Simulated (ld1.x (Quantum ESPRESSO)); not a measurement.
Plane-wave convergence, TM semilocal potential for potassium

* Element: potassium (K)
* Generator: ld1.x (Quantum ESPRESSO) 7.5
* Type: norm-conserving Troullier–Martins (semilocal form)
* Functional: PBE
* Relativity: scalar-relativistic
* Frozen core: [Ne]
* Valence charge: 9
* Reference configuration: 3s2 3p6 4s1 4p0
* Partial waves: 3p (bound): rc 1.30 bohr; 3d channel at 0.05 Ry: rc 2.00 bohr; 3s (bound): rc 1.85 bohr
* Local potential: the s channel
* Core correction: a·sin(br)/r model core inside 0.95 bohr

Occupied shells without a wave of their own: 4s. They enter only through the test configuration that unscreens the potential, and ld1.x also counts them in the model core charge.

The pseudo-atom Hamiltonian at the reference potential is diagonalised in spherical Bessel functions j_l(qr) that vanish at 20 bohr, with q² up to the cutoff. All-electron valence levels (Ry): 3p -1.3828, 4p -0.0591, 3s -2.5976, 4s -0.1704.

How do the lowest levels (Ry) of each channel move with the cutoff, and are there ghosts?

```json
{"cutoff (Ry)": "8", "p #1": "-1.0881", "p #2": "-0.0485", "p #3": "0.0575", "d #1": "0.0197", "d #2": "0.1034", "s #1": "-2.5576", "s #2": "-0.1774", "Σ f·Δε (mRy)": "1850.5"}
{"cutoff (Ry)": "12", "p #1": "-1.2882", "p #2": "-0.0554", "p #3": "0.0526", "d #1": "0.0187", "d #2": "0.1004", "s #1": "-2.5633", "s #2": "-0.1783", "Σ f·Δε (mRy)": "637.5"}
{"cutoff (Ry)": "15", "p #1": "-1.3522", "p #2": "-0.0576", "p #3": "0.0511", "d #1": "0.0180", "d #2": "0.0985", "s #1": "-2.5728", "s #2": "-0.1783", "Σ f·Δε (mRy)": "234.5"}
{"cutoff (Ry)": "21", "p #1": "-1.3761", "p #2": "-0.0587", "p #3": "0.0504", "d #1": "0.0158", "d #2": "0.0920", "s #1": "-2.5926", "s #2": "-0.1790", "Σ f·Δε (mRy)": "50.4"}
{"cutoff (Ry)": "25", "p #1": "-1.3780", "p #2": "-0.0588", "p #3": "0.0503", "d #1": "0.0149", "d #2": "0.0893", "s #1": "-2.5953", "s #2": "-0.1792", "Σ f·Δε (mRy)": "33.4"}
{"cutoff (Ry)": "35", "p #1": "-1.3791", "p #2": "-0.0588", "p #3": "0.0503", "d #1": "0.0129", "d #2": "0.0840", "s #1": "-2.5962", "s #2": "-0.1795", "Σ f·Δε (mRy)": "25.3"}
{"cutoff (Ry)": "45", "p #1": "-1.3813", "p #2": "-0.0588", "p #3": "0.0503", "d #1": "0.0126", "d #2": "0.0832", "s #1": "-2.5970", "s #2": "-0.1795", "Σ f·Δε (mRy)": "10.2"}
{"cutoff (Ry)": "50", "p #1": "-1.3819", "p #2": "-0.0588", "p #3": "0.0503", "d #1": "0.0126", "d #2": "0.0831", "s #1": "-2.5975", "s #2": "-0.1795", "Σ f·Δε (mRy)": "5.6"}
{"cutoff (Ry)": "60", "p #1": "-1.3825", "p #2": "-0.0589", "p #3": "0.0502", "d #1": "0.0126", "d #2": "0.0831", "s #1": "-2.5976", "s #2": "-0.1795", "Σ f·Δε (mRy)": "1.5"}
{"cutoff (Ry)": "70", "p #1": "-1.3827", "p #2": "-0.0589", "p #3": "0.0502", "d #1": "0.0126", "d #2": "0.0831", "s #1": "-2.5976", "s #2": "-0.1795", "Σ f·Δε (mRy)": "0.7"}
{"cutoff (Ry)": "90", "p #1": "-1.3827", "p #2": "-0.0589", "p #3": "0.0502", "d #1": "0.0126", "d #2": "0.0831", "s #1": "-2.5976", "s #2": "-0.1795", "Σ f·Δε (mRy)": "0.5"}
{"cutoff (Ry)": "400", "p #1": "-1.3828", "p #2": "-0.0589", "p #3": "0.0502", "d #1": "0.0126", "d #2": "0.0831", "s #1": "-2.5976", "s #2": "-0.1795", "Σ f·Δε (mRy)": "0.0"}
```

Result: no extra level below or beside the all-electron valence levels (p, d, s tested); the semilocal form is local in each channel, so this says nothing of the separable form that plane-wave codes build from it; 10 mRy is reached at 50 Ry and 1 mRy at 70 Ry.

ld1.x takes every shell without a wave as core, so the model core holds the 4s electrons as well and exchange and correlation see them twice. This cancels in the reference configuration, but the file is broken for other ones, and its errors say nothing about a proper core correction. Its largest configuration-test error is -379 meV.

The calculation behind this took 1.6 s of wall time on one thread (processor not recorded).
